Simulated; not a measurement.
Reaction (ligand exchange at the Si–C bond): `N[SiH2][SiH2]CO` + CH₃SH → `CS[SiH2][SiH2]N` + CH₃OH

Program: an electronic-structure code. Geometries: PBE0-D4/def2-TZVP. ΔE: electronic, gas phase. CBS: MP2 limit from def2 TZ/QZ plus the TZ coupled-cluster correction, frozen cores. This one scheme is used for every species. Functionals use def2-TZVPP. B3LYP here is the variant with VWN-RPA as its local correlation; programs differ in this. Each species was taken in one conformer, which may not be the lowest.

```csv
level,ΔE (eV)
PBE0-D4,-0.88
B3LYP,-0.76
SCS-MP2/def2-QZVPP,-0.88
HF/CBS(def2),-0.81
```

Q: What does CCSD(T)/CBS give? (An estimate is asked.)

A: the program gave: -0.88 eV. The listed levels differ from it by 0.00, 0.12, 0.00, 0.07 eV.

Largest T1 diagnostic among the species: 0.012.

From PBE to PBE0 (25 % exact exchange), in def2-TZVPP and without D4, ΔE moves by −0.04 eV. The D4 term adds −0.10 eV with B3LYP and −0.05 eV with PBE0; it sums over pairs of atoms, weighted by their polarisabilities, and B3LYP, whose exchange is more repulsive, gets the larger term.

CCSD(T)/CBS has its own doubt, a few kJ/mol and more with outer-core shells, so smaller differences from it don't rank the levels.

Wall-clock times of runs on species here: CCSD(T)/def2-QZVPP single point (2 runs), 14 to 87 s each. They ran on 2 to 4 threads of Intel Xeon 6975P-C (where recorded). Some shared hosts; development build.
